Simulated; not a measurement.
Relaxation of TiI4 (start shape: square pyramidal with the centre at the apex). Method: B3LYP (VWN5)/def2-TZVP with def2 ECPs, restricted as run.

Input:
```yaml
crystal:
  periodic: [false, false, false]
  atoms:
    - { symbol: Ti, position_ang: [0.0, 0.0, 1.0505] }
    - { symbol: I, position_ang: [2.8161, 0.0, -0.2626] }
    - { symbol: I, position_ang: [0.0, 2.8161, -0.2626] }
    - { symbol: I, position_ang: [-2.8161, 0.0, -0.2626] }
    - { symbol: I, position_ang: [0.0, -2.8161, -0.2626] }
basis:
  gaussian: { orbitals: def2-TZVP }
hamiltonian:
  xc: b3lyp5
magnetization:
  spin_polarized: false
relax:
  f_tol: 0.004
  max_steps: 150
  escape_saddle: false
```

Output:

```
[...]
integrals: 0.29 GiB planned
2107 factors; their error is unknown
mean field: 2.52 GiB planned
mean field evaluation 1: about -55508.6342 eV, gradient 4.9e1 eV
mean field evaluation 2: about -54748.9093 eV, gradient 6.0e2 eV
mean field evaluation 4: about -54986.4989 eV, gradient 5.0e2 eV
mean field evaluation 8: about -55517.7091 eV, gradient 1.4e-1 eV
mean field evaluation 16: about -55498.5561 eV, gradient 9.6e1 eV
mean field evaluation 32: about -55517.1897 eV, gradient 3.2e-3 eV
mean field evaluation 64: about -55518.5443 eV, gradient 2.3e0 eV
mean field evaluation 96: about -55518.5610 eV, gradient 4.5e0 eV
mean field -55518.69062799 eV, -2040.2742486587 hartree, gradient 3.1e-5 eV, S^2 0.000000; 12 other end points of the search recorded, 0 dependent functions left out
the calculation of the forces begins
reference -55518.69089286 eV, -2040.2742583924 hartree; 61, 61 occupied and 184, 184 virtual orbitals, 2107 factors
relax step   1: F+E_penalty+E_count = -55518.69062799 eV  Δ(F+E_penalty+E_count) = +0.000e0 eV  max|allowed force component| = 4.156e0 eV/Å  Δτ_max = 0.0000 Å  (461 SCF iters, accepted)
these checks for a lower state are left out or cut short: starts, cluster_reference, orbital_swaps, neighbouring_geometries, increment
integrals: 0.29 GiB planned
2107 factors; their error is unknown
mean field: 2.54 GiB planned
mean field -55519.99202794 eV, -2040.3220742246 hartree, gradient 3.7e-5 eV, S^2 0.000000; 0 other end points of the search recorded, 0 dependent functions left out
the calculation of the forces begins
reference -55519.99228863 eV, -2040.3220838047 hartree; 61, 61 occupied and 184, 184 virtual orbitals, 2107 factors
relax step   2: F+E_penalty+E_count = -55519.99202794 eV  Δ(F+E_penalty+E_count) = -1.301e0 eV  max|allowed force component| = 3.421e0 eV/Å  Δτ_max = 0.1949 Å  (53 SCF iters, accepted)
these checks for a lower state are left out or cut short: starts, cluster_reference, orbital_swaps, neighbouring_geometries, increment
integrals: 0.29 GiB planned
2107 factors; their error is unknown
mean field: 2.57 GiB planned
mean field -55521.13718862 eV, -2040.3641581034 hartree, gradient 3.9e-5 eV, S^2 0.000000; 0 other end points of the search recorded, 0 dependent functions left out
the calculation of the forces begins
reference -55521.13744371 eV, -2040.3641674777 hartree; 61, 61 occupied and 184, 184 virtual orbitals, 2107 factors
relax step   3: F+E_penalty+E_count = -55521.13718862 eV  Δ(F+E_penalty+E_count) = -1.145e0 eV  max|allowed force component| = 2.180e0 eV/Å  Δτ_max = 0.1950 Å  (49 SCF iters, accepted)
these checks for a lower state are left out or cut short: starts, cluster_reference, orbital_swaps, neighbouring_geometries, increment
integrals: 0.30 GiB planned
2107 factors; their error is unknown
mean field: 2.59 GiB planned
mean field -55521.62169306 eV, -2040.3819633133 hartree, gradient 9.9e-6 eV, S^2 0.000000; 0 other end points of the search recorded, 0 dependent functions left out
the calculation of the forces begins
reference -55521.62194371 eV, -2040.3819725243 hartree; 61, 61 occupied and 184, 184 virtual orbitals, 2107 factors
relax step   4: F+E_penalty+E_count = -55521.62169306 eV  Δ(F+E_penalty+E_count) = -4.845e-1 eV  max|allowed force component| = 7.676e-1 eV/Å  Δτ_max = 0.1950 Å  (53 SCF iters, accepted)
these checks for a lower state are left out or cut short: starts, cluster_reference, orbital_swaps, neighbouring_geometries, increment
integrals: 0.30 GiB planned
2107 factors; their error is unknown
mean field: 2.58 GiB planned
mean field evaluation 128: about -55520.5024 eV, gradient 8.9e0 eV
mean field -55521.75218832 eV, -2040.3867589254 hartree, gradient 1.6e-5 eV, S^2 0.000000; 0 other end points of the search recorded, 0 dependent functions left out
the calculation of the forces begins
reference -55521.75244026 eV, -2040.3867681841 hartree; 61, 61 occupied and 184, 184 virtual orbitals, 2107 factors
relax step   5: F+E_penalty+E_count = -55521.75218832 eV  Δ(F+E_penalty+E_count) = -1.305e-1 eV  max|allowed force component| = 3.976e-1 eV/Å  Δτ_max = 0.1945 Å  (55 SCF iters, accepted)
these checks for a lower state are left out or cut short: starts, cluster_reference, orbital_swaps, neighbouring_geometries, increment
integrals: 0.30 GiB planned
2107 factors; their error is unknown
mean field: 2.58 GiB planned
mean field -55521.79761069 eV, -2040.3884281667 hartree, gradient 1.2e-5 eV, S^2 0.000000; 0 other end points of the search recorded, 0 dependent functions left out
the calculation of the forces begins
reference -55521.79786246 eV, -2040.3884374190 hartree; 61, 61 occupied and 184, 184 virtual orbitals, 2107 factors
relax step   6: F+E_penalty+E_count = -55521.79761069 eV  Δ(F+E_penalty+E_count) = -4.542e-2 eV  max|allowed force component| = 1.395e-1 eV/Å  Δτ_max = 0.1484 Å  (54 SCF iters, accepted)
these checks for a lower state are left out or cut short: starts, cluster_reference, orbital_swaps, neighbouring_geometries, increment
integrals: 0.30 GiB planned
2107 factors; their error is unknown
mean field: 2.58 GiB planned
mean field -55521.80757906 eV, -2040.3887944976 hartree, gradient 2.8e-5 eV, S^2 0.000000; 0 other end points of the search recorded, 0 dependent functions left out
the calculation of the forces begins
reference -55521.80783067 eV, -2040.3888037442 hartree; 61, 61 occupied and 184, 184 virtual orbitals, 2107 factors
relax step   7: F+E_penalty+E_count = -55521.80757906 eV  Δ(F+E_penalty+E_count) = -9.968e-3 eV  max|allowed force component| = 1.618e-2 eV/Å  Δτ_max = 0.1066 Å  (48 SCF iters, accepted)
these checks for a lower state are left out or cut short: starts, cluster_reference, orbital_swaps, neighbouring_geometries, increment
integrals: 0.30 GiB planned
2107 factors; their error is unknown
mean field: 2.58 GiB planned
mean field evaluation 160: about -55521.8077 eV, gradient 8.0e-4 eV
mean field -55521.80774130 eV, -2040.3888004598 hartree, gradient 1.7e-5 eV, S^2 0.000000; 0 other end points of the search recorded, 0 dependent functions left out
the calculation of the forces begins
reference -55521.80799292 eV, -2040.3888097068 hartree; 61, 61 occupied and 184, 184 virtual orbitals, 2107 factors
relax step   8: F+E_penalty+E_count = -55521.80774130 eV  Δ(F+E_penalty+E_count) = -1.622e-4 eV  max|allowed force component| = 1.462e-3 eV/Å  Δτ_max = 0.0146 Å  (43 SCF iters, accepted)
integrals: 0.30 GiB planned
2107 factors; their error is unknown
mean field: 2.58 GiB planned
mean field evaluation 192: about -55521.2997 eV, gradient 5.4e0 eV
mean field -55521.80774130 eV, -2040.3888004598 hartree, gradient 1.3e-5 eV, S^2 0.000000; 2 other end points of the search recorded, 0 dependent functions left out
the calculation of the forces begins
reference -55521.80799292 eV, -2040.3888097068 hartree; 61, 61 occupied and 184, 184 virtual orbitals, 2107 factors
Total energy: -55521.80799292 eV, -2040.3888097068 hartree
Atom 0 at    -0.000000     0.000000     0.001464 Å, force    -0.000000    -0.000000    -0.001461 eV/Å
Atom 1 at     2.646205    -0.000000    -0.000331 Å, force     0.000020    -0.000000     0.000377 eV/Å
Atom 2 at    -0.000000     2.646205    -0.000351 Å, force    -0.000000     0.000021     0.000353 eV/Å
Atom 3 at    -2.646205     0.000000    -0.000331 Å, force    -0.000020    -0.000000     0.000377 eV/Å
Atom 4 at     0.000000    -2.646205    -0.000351 Å, force    -0.000000    -0.000021     0.000353 eV/Å
Dipole moment:    -0.000000    -0.000000     0.001270 e Å
```

Vibrations at the relaxed geometry, end of the output:

```
the calculation of the forces begins
reference -55521.80798980 eV, -2040.3888095919 hartree; 61, 61 occupied and 184, 184 virtual orbitals, 2107 factors
WARN: phonons: modes at or below zero, which the zero-point energy, F, S and C_V leave out: 1, the lowest at -50.93 cm⁻¹ …
Total energy: -55521.80799292 eV, -2040.3888097068 hartree
Atom 0 at     0.000000     0.000000     0.001464 Å, force     0.000000    -0.000000    -0.001461 eV/Å
Atom 1 at     2.646205     0.000000    -0.000331 Å, force     0.000020     0.000000     0.000377 eV/Å
Atom 2 at     0.000000     2.646205    -0.000351 Å, force    -0.000000     0.000021     0.000353 eV/Å
Atom 3 at    -2.646205     0.000000    -0.000331 Å, force    -0.000020     0.000000     0.000377 eV/Å
Atom 4 at     0.000000    -2.646205    -0.000351 Å, force    -0.000000    -0.000021     0.000353 eV/Å
Dipole moment:     0.000000    -0.000000     0.001270 e Å
Vibrations: -50.93 70.92 79.41 79.41 94.99 112.29 150.61 282.15 282.15 cm⁻¹, zero-point energy 0.071410 eV
```

Outcome: the intended bonds are there, in a shape that is square planar; first-order saddle, 51i cm⁻¹. Following the imaginary mode down leads 2.18 eV lower, to a minimum (same bonds, tetrahedral; Td). Bonds are judged by distance (1.2 times the sum of covalent radii, 1.32 for bridging hydrogen, 1.5 where pieces are held stiffly; atoms across a flat four-ring of two O, N, S or halogen bridges, and doubly bridged s-block atoms, are not joined).
